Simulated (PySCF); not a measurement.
**¹⁷O chemical shifts**

Computational details: GFN2-xTB geometry, shielding tensors at PBE0/pcSseg-1 (GIAO), in PySCF 2.14.0 with density-fitted response routines (non-relativistic Hamiltonian, one computed conformer, in vacuum, one averaged value for each set of equivalent atoms).

Shieldings were converted by a linear fit to measured shifts: ¹⁷O: δ = 266.70 − 0.911σ (rms 10.7 ppm, 155 shifts, 12.2 ppm with the 3 outliers that the fit left out vs liquid water, solution or neat liquid). Occasional misses reach two or three times the rms, and more in compound classes unlike the fitted ones.

Problem. Give the ¹⁷O shifts of `CC(=O)O[SiH2]O[C@@H](C)CF`, `C[C@@H](CF)[C@@H](O[SiH3])C(=O)O`, `C=CC(C=C)[C@@H](C#N)O[SiH3]`.

Solution. 
```tsv
compound	environment	δ (ppm)
[CH3:1][C:2](=[O:3])[O:4][SiH2:5][O:6][C@@H:7]([CH3:8])[CH2:9][F:10]	O3: carbonyl oxygen	391.8
[CH3:1][C:2](=[O:3])[O:4][SiH2:5][O:6][C@@H:7]([CH3:8])[CH2:9][F:10]	O4: oxygen bonded to C, Si	161.6
[CH3:1][C:2](=[O:3])[O:4][SiH2:5][O:6][C@@H:7]([CH3:8])[CH2:9][F:10]	O6: oxygen bonded to C, Si	24.8
[CH3:1][C@@H:2]([CH2:3][F:4])[C@@H:5]([O:6][SiH3:7])[C:8](=[O:9])[OH:10]	O9: carbonyl oxygen	346.0
[CH3:1][C@@H:2]([CH2:3][F:4])[C@@H:5]([O:6][SiH3:7])[C:8](=[O:9])[OH:10]	O10: acid hydroxyl oxygen	147.8
[CH3:1][C@@H:2]([CH2:3][F:4])[C@@H:5]([O:6][SiH3:7])[C:8](=[O:9])[OH:10]	O6: oxygen bonded to C, Si	-16.2
C=CC(C=C)[C@@H](C#N)O[SiH3]	oxygen bonded to C, Si	-12.3
```

Problem. Match the shifts 507.7, 384.3, 204.3, 6.1 ppm to `CC#C[Si@](C)(O)S`, `C=C[SiH2]OC(C)=S`, `C=C(C#C[SiH2]C)NC(C)=O`, `CC[C@H](F)C(=O)Cl`.

Solution. 507.7: CC[C@H](F)C(=O)Cl (carbonyl oxygen); 384.3: C=C(C#C[SiH2]C)NC(C)=O (amide-type carbonyl oxygen); 204.3: C=C[SiH2]OC(C)=S (oxygen bonded to C, Si); 6.1: CC#C[Si@](C)(O)S (oxygen bonded to Si, H).

In solution the two oxygens of a carboxylic acid give one averaged line by proton exchange, and hydrogen bonding shields acid and N–H amide carbonyl oxygens by tens of ppm; neither is in these numbers.

Run times: 7 timed runs behind this (PBE0/pcSseg-1 NMR shielding; inputs of 13 to 21 atoms) took 41 s to 1.7 min of wall time each (median 61 s), on one thread of Arm Neoverse N1 or Arm Neoverse V2 (where recorded). Some hosts were shared, so the times are rough.
